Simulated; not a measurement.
Reaction (ligand exchange at the Si–O bond): `[SiH3][O][AlH][SiH3]` + `CC(C)S` → `CC(C)S[SiH3]` + `[OH][AlH][SiH3]`

Computed with an electronic-structure code on PBE0-D4/def2-TZVP structures; ΔE is electronic, products minus reactants. CCSD(T)/CBS is the MP2 limit (def2-TZVPP, def2-QZVPP) plus CCSD(T) − MP2 in def2-TZVPP, frozen cores. Functionals use def2-TZVPP. Each species was taken in one conformer, which may not be the lowest.

`[SiH3][O][AlH][SiH3]`:

```xyz
11

Si    2.366    0.128    0.389
O     0.832    0.100    0.925
Al   -0.848    0.018    1.040
Si   -2.137   -0.165   -1.037
H     2.415   -0.114   -1.080
H     2.976    1.453    0.674
H     3.159   -0.928    1.072
H    -1.469    0.085    2.495
H    -1.302   -0.633   -2.179
H    -3.284   -1.107   -0.889
H    -2.708    1.162   -1.411
```

`CC(C)S`:

```xyz
12

C     0.428   -0.600    1.107
C    -0.112    0.494    0.204
C     0.376    0.354   -1.226
S    -1.928    0.614    0.293
H     0.086   -0.471    2.135
H     0.096   -1.583    0.761
H     1.522   -0.596    1.100
H     0.203    1.467    0.595
H     1.470    0.368   -1.260
H     0.042   -0.596   -1.655
H    -0.002    1.160   -1.855
H    -2.183   -0.610   -0.201
```

`CC(C)S[SiH3]`:

Z-matrix (Å, degrees):
```
C
C 1 1.516
H 1 1.091 2 112.0
H 1 1.092 2 110.5 3 -120.4
H 1 1.094 2 110.0 3 120.1
C 2 1.518 1 112.0 3 -179.2
S 2 1.840 1 112.0 3 60.4
H 2 1.094 1 109.9 3 -57.8
H 6 1.093 2 109.9 1 58.0
H 6 1.093 2 110.7 1 -61.1
H 6 1.091 2 111.5 1 178.3
Si 7 2.123 2 101.1 1 -72.2
H 12 1.483 7 105.9 2 -170.8
H 12 1.488 7 113.4 2 69.6
H 12 1.488 7 110.2 2 -51.4
```

`[OH][AlH][SiH3]`:

Z-matrix (Å, degrees):
```
Si
Al 1 2.447
H 1 1.492 2 110.4
H 1 1.488 2 112.9 3 -120.8
H 1 1.492 2 110.7 3 118.0
O 2 1.698 1 116.2 3 114.7
H 2 1.590 1 124.9 3 -65.0
H 6 0.956 2 123.1 1 -179.6
```

Task: Is it downhill or uphill in electronic energy at CCSD(T)/CBS, and by how much? (An estimate is asked.)

Result: The calculation gave: Uphill: ΔE = +51.6 kJ/mol.

Task: What do these levels give: PBE0-D4, PBE0, SCS-MP2/def2-TZVPP, CCSD(T)/def2-TZVPP, SCS-MP2/def2-QZVPP, CCSD/CBS(def2)? (Estimate.)

Result: Computed: PBE0-D4 42.2, PBE0 45.0, SCS-MP2/def2-TZVPP 59.1, CCSD(T)/def2-TZVPP 55.0, SCS-MP2/def2-QZVPP 57.8, CCSD/CBS(def2) 56.4 kJ/mol.

Largest T1 diagnostic among the species: 0.014.

In def2-TZVPP, CCSD(T) changes the Hartree–Fock value by −24.9 kJ/mol (the triples alone add −4.8 kJ/mol) and MP2 changes it by −28.5 kJ/mol. From PBE to PBE0 (25 % exact exchange), in def2-TZVPP and without D4, ΔE moves by +6.1 kJ/mol. The D4 term adds −5.2 kJ/mol with B3LYP and −2.8 kJ/mol with PBE0; it sums over pairs of atoms, weighted by their polarisabilities, and B3LYP, whose exchange is more repulsive, gets the larger term.

B3LYP here is the variant with VWN-RPA as its local correlation; programs differ in this.

Wall times of runs on species here (8 to 15 atoms): PBE0-D4/def2-TZVPP single point (4 runs), 1.8 to 4 s each on 2 to 4 threads, plus one NVIDIA H100 GPU for one of the runs; MP2/def2-QZVPP single point (4 runs), 4 to 15 s each on 2 to 4 threads, plus one NVIDIA H100 GPU for one of the runs; PBE0-D4/def2-TZVP relaxation (4 runs), 10 to 28 s each on 2 to 4 threads, plus one NVIDIA H100 GPU for one of the runs; CCSD(T)/def2-TZVPP single point (4 runs), 4.7 to 68 s each on 2 to 4 threads, plus one NVIDIA H100 GPU for one of the runs; PBE0-D4/def2-TZVP vibrational analysis (2 runs), 72 to 93 s each on 2 to 4 threads. They ran on various AMD EPYC and Arm Neoverse processors (where recorded). Some hosts and some GPUs were shared with other jobs. The program was a development build.
